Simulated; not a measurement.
Values are calculated unless marked as measured or tabulated.
Ts-, configuration [Rn] 5f14 6d10 7s2 7p6. Code: a radial shooting solver on a logarithmic mesh with Libxc functionals. Model: scalar-relativistic Kohn-Sham, PBE, spin-polarised, spherical densities, point nucleus; hard spherical wall at 1.5 bohr.

Radial electron density D(r) = 4 pi r^2 rho(r):

r (bohr),D(r) (e/bohr)
0.001379,123.1
0.001567,134.0
0.001781,145.0
0.002024,155.7
0.002301,165.8
0.002636,175.5
0.002996,183.2
0.003405,189.0
0.00387,192.5
0.004398,193.5
0.005039,191.5
0.005727,186.9
0.006509,180.2
0.007398,172.2
0.008408,164.2
0.009633,157.5
0.01095,154.9
0.01244,157.6
0.01414,166.4
0.01607,181.4
0.01842,202.3
0.02093,223.0
0.02379,240.3
0.02704,249.8
0.03073,248.5
0.03493,236.7
0.04001,217.8
0.04548,202.2
0.05169,196.9
0.05875,205.8
0.06677,225.4
0.07649,245.7
0.08694,250.6
0.09881,235.4
0.1123,206.6
0.1276,180.6
0.1462,172.9
0.1662,184.7
0.1889,198.5
0.2147,194.5
0.244,166.8
0.2796,126.3
0.3177,98.60
0.3611,89.18
0.4104,89.65
0.4665,87.52
0.5302,79.34
0.6074,69.57
0.6904,62.37
0.7846,54.62
0.8918,46.75
1.014,44.56
1.161,42.56
1.32,20.95

D(r) has 6 maxima, at r = 0.00433, 0.0284, 0.0842, 0.198, 0.420, 1.07 bohr, and minima at 0.0110, 0.0509, 0.143, 0.373, 0.990 bohr, inside which lie 1.76, 10.35, 30.04, 63.49, 103.69 electrons.

Cost: the run behind this took 0.49 s of wall time on one thread (processor not recorded).
